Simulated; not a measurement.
Results of a calculation; reference values are marked as such.
Correlation energies from several functionals, in hartree. Species: Ne [Ne]; Fr+ [Rn]; Ca+ [Ar] 4s1; Rg [Rn] 5f14 6d10 7s1; No2+ [Rn] 5f14. Level of theory: non-relativistic Kohn-Sham, LDA (Slater exchange, Perdew-Wang correlation), spin-polarised, spherical densities, point nucleus (a radial shooting solver on a logarithmic mesh with Libxc functionals). Every spin shell is full or empty, so the densities are truly spherical. Functionals are evaluated on that one density, not self-consistently.

| functional | Ne | Fr+ | Ca+ | Rg | No2+ |
|---|---|---|---|---|---|
| PW92 | -0.73980 | -9.0606 | -1.5360 | -12.087 | -10.912 |
| VWN5 | -0.74337 | -9.0965 | -1.5431 | -12.133 | -10.955 |
| PZ | -0.73717 | -9.0713 | -1.5330 | -12.103 | -10.926 |
| Wigner | -0.51476 | -4.6570 | -0.95855 | -6.0215 | -5.4573 |
| PBEsol | -0.40807 | -5.9936 | -0.87059 | -8.1624 | -7.3216 |
| LYP | -0.38293 | -4.6956 | -0.80486 | -6.1987 | -5.6084 |
| P86 | -0.38460 | -6.0230 | -0.85533 | -8.2103 | -7.3579 |
| PW91 | -0.37790 | -5.7473 | -0.82081 | -7.8476 | -7.0381 |
| AM05 | -0.66477 | -8.5489 | -1.3973 | -11.469 | -10.341 |
| OP (B88) | -0.37722 | -4.6094 | -0.77470 | -6.1185 | -5.5389 |
| TPSS | -0.34985 | -5.3577 | -0.75111 | -7.3415 | -6.5782 |
| revTPSS | -0.36075 | -5.4023 | -0.76796 | -7.3920 | -6.6229 |
| SCAN | -0.34405 | -5.3841 | -0.74395 | -7.4040 | -6.6455 |
| r2SCAN | -0.34623 | -5.4048 | -0.75126 | -7.4024 | -6.6492 |
| B95 | -0.38729 | -6.6692 | -0.88662 | -9.1893 | -8.2394 |

Run times: 5 timed runs behind this took 0.09 to 0.36 s of wall time each (median 0.3 s), on one thread (processor not recorded).
